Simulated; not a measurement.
Values are calculated unless marked as measured or tabulated.
Q: The mean radii <r> (bohr) of the occupied orbitals of an atom or ion are listed with their occupations. Level of theory: Dirac Kohn-Sham, exchange-only PBE, spin-unpolarised, spherical densities, finite nucleus; Fermi nuclear charge, rms radius of each element as measured or else 0.836 A^(1/3) + 0.57 fm (a radial shooting solver on a logarithmic mesh with Libxc functionals).

orbital  occ.      <r>
1s1/2       2  0.01177
2s1/2       2  0.04702

Name the element and its charge. Open shells, if any, fill j = l - 1/2 first.

A: Z = 101, mendelevium, charge +97: Md97+ in [He] 2s2. The 1s radius gives Z: for a bare nucleus <r> = (2 gamma + 1)/(2Z) with gamma = sqrt(1 - (Z/c)^2), 0.01164 bohr for Z = 101, and screening makes it slightly larger (0.01177 here). The occupations add up to 4, and the charge is Z minus that.

Cost: the calculation behind this took 0.03 s of wall time on one thread (processor not recorded).
